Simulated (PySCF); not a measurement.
**Question.** What does the PBE0-D3(BJ)/def2-SVP structure of `C1CC[SiH]1Br` look like in three dimensions?

**Answer.** 
```xyz
12
C3H7BrSi angstrom
Br     2.6807    0.5390   -1.0075
Si     0.7746    0.2068    0.1047
C     -0.7805    1.0928   -0.4807
C     -1.5024   -0.2662   -0.2593
C     -0.3121   -1.2640   -0.3483
H      1.0900    0.3423    1.5566
H     -1.1841    1.9679    0.0464
H     -0.7012    1.3311   -1.5534
H     -2.3167   -0.4685   -0.9738
H     -1.9472   -0.2984    0.7484
H     -0.1320   -1.5829   -1.3869
H     -0.3614   -2.1557    0.2915
```

Any rigid rotation of these coordinates is as good. Atoms count from 1 in this order. The 4-membered ring Si2–C3–C4–C5 has internal angles of 79.4° to 101.4°; it is puckered, 0.15 Å rms from its mean plane, widest ring torsion 23°. Si2 (SiH silicon) has angles from 79.4° to 119.3°.

Bonds between heavy atoms (Å): Br1–Si2 2.232, Si2–C3 1.883, C3–C4 1.555, C4–C5 1.556, Si2–C5 1.884.

Method used: PBE0-D3(BJ)/def2-SVP geometry optimisation, gas phase in PySCF.

Point group: Cs (tolerance 0.08 Å). No PBE0-D3(BJ)/def2-SVP frequencies stand behind this structure, so it isn't proved a minimum. One conformer, not necessarily the lowest (Br1–Si2–C3–C4 136°, Si2–C3–C4–C5 -23°, C3–C4–C5–Si2 23°, Br1–Si2–C5–C4 -136°).

The run took 2.6 min wall on an Arm Neoverse N1 with one thread, shared host with 64 logical CPUs at a one-minute load of 61, and the process peaked at 0.54 GiB of memory. This is the geometry optimisation.
